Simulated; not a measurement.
Reactions of `O[SiH2]S[SiH](Cl)Cl`.

Program: an electronic-structure code. Geometries: PBE0-D4/def2-TZVP. ΔE: electronic, gas phase. CCSD(T)/CBS adds triple-zeta CCSD(T) − MP2 to the extrapolated MP2 energy (def2 sets, frozen cores). This one scheme is used for every species. Functionals use def2-TZVPP. B3LYP here is the variant with VWN-RPA as its local correlation; programs differ in this. For Ge outer-core shells are correlated without core-valence functions, which leaves a few kJ/mol of doubt a bond. Scalar relativity is left out up to krypton. One conformer a species, not always the lowest.

```tsv
reaction	CCSD(T)/CBS(def2) (kJ/mol)
`O[SiH2]S[SiH](Cl)Cl` + `N[SiH](O)O` → `O[SiH2]N[SiH](O)O` + `S[SiH](Cl)Cl`	?
`O[SiH2]S[SiH](Cl)Cl` + `N[SiH3]` → `[SiH3]N[SiH](Cl)Cl` + `O[SiH2]S`	-8
`O[SiH2]S[SiH](Cl)Cl` + `OC(F)(F)F` → `FC(F)(F)O[SiH](Cl)Cl` + `O[SiH2]S`	-20
`O[SiH2]S[SiH](Cl)Cl` + H₂ → `O[SiH2]S[SiH2]Cl` + HCl	81
`O[SiH2]S[SiH](Cl)Cl` + `FBS` → `O[SiH2]SBF` + `S[SiH](Cl)Cl`	16
`O[SiH2]S[SiH](Cl)Cl` + `C=C[Si](F)(Cl)Cl` → `C=C[SiH](Cl)Cl` + `O[SiH2]S[Si](F)(Cl)Cl`	7
`O[SiH2]S[SiH](Cl)Cl` + `[NH2][GeH2][Cl]` → `[Cl][GeH2][NH][SiH](Cl)Cl` + `O[SiH2]S`	-3
`O[SiH2]S[SiH](Cl)Cl` → `O[SiH]` + `S[SiH](Cl)Cl`	266
`O[SiH2]S[SiH](Cl)Cl` + `CB(F)[SiH3]` → `C[SiH2]S[SiH](Cl)Cl` + `OB(F)[SiH3]`	?
`O[SiH2]S[SiH](Cl)Cl` + H₂S → `S[SiH](Cl)Cl` + `O[SiH2]S`	?
```

Fill in the missing values. (Best estimate.)

Computed: `O[SiH2]S[SiH](Cl)Cl` + `N[SiH](O)O` → `O[SiH2]N[SiH](O)O` + `S[SiH](Cl)Cl`: -1.2 kJ/mol; `O[SiH2]S[SiH](Cl)Cl` + `CB(F)[SiH3]` → `C[SiH2]S[SiH](Cl)Cl` + `OB(F)[SiH3]`: -43.3 kJ/mol; `O[SiH2]S[SiH](Cl)Cl` + H₂S → `S[SiH](Cl)Cl` + `O[SiH2]S`: +12.4 kJ/mol.

Largest T1 diagnostic: 0.016, for `O[SiH]`.

Wall-clock times of runs on species here (2 to 13 atoms): PBE0-D4/def2-TZVPP single point (24 runs), 0.05 to 10 s each on 2 to 4 threads, plus one NVIDIA H100 GPU for 6 of the runs; PBE0-D4/def2-TZVP vibrational analysis (16 runs), 0.15 s to 2.9 min each on 2 to 4 threads. They ran on various AMD EPYC, Arm Neoverse and Intel Xeon processors (where recorded). Some hosts and some GPUs were shared, so the times are rough. The program was a development build.
